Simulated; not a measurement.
The same group exchange along the group O, S, Te.

Calculated with an electronic-structure code (gas phase, PBE0-D4/def2-TZVP geometries, no zero-point term in ΔE). CBS: MP2 limit from def2 TZ/QZ plus the TZ coupled-cluster correction, frozen cores. Functionals use def2-TZVPP. B3LYP here is the variant with VWN-RPA as its local correlation; programs differ in this. Elements past krypton have def2 core potentials. For Te outer-core shells are correlated without core-valence functions, which leaves a few kJ/mol of doubt a bond. One conformer a species, not always the lowest.

```tsv
reaction	CCSD(T)/CBS(def2) (kJ/mol)
`CCCO` + `CCCCCC(C)C` → `CCCCCC(C)(C)C` + ethanol	-5
`CCCS` + `CCCCCC(C)C` → `CCCCCC(C)(C)C` + `CCS`	?
`CCC[TeH]` + `CCCCCC(C)C` → `CCCCCC(C)(C)C` + `CC[TeH]`	-3
```

Fill in the missing values. (An estimate is asked.)

The calculation gave: `CCCS` + `CCCCCC(C)C` → `CCCCCC(C)(C)C` + `CCS`: -4.8 kJ/mol.

Largest T1 diagnostic: 0.010, for `CC[TeH]`.

Wall-clock times of runs on species here: PBE0-D4/def2-TZVP vibrational analysis (4 runs), 50 s to 2.4 min each. They ran on 2 to 4 threads of Intel Xeon Platinum 8259CL (where recorded). Some shared hosts; development build.
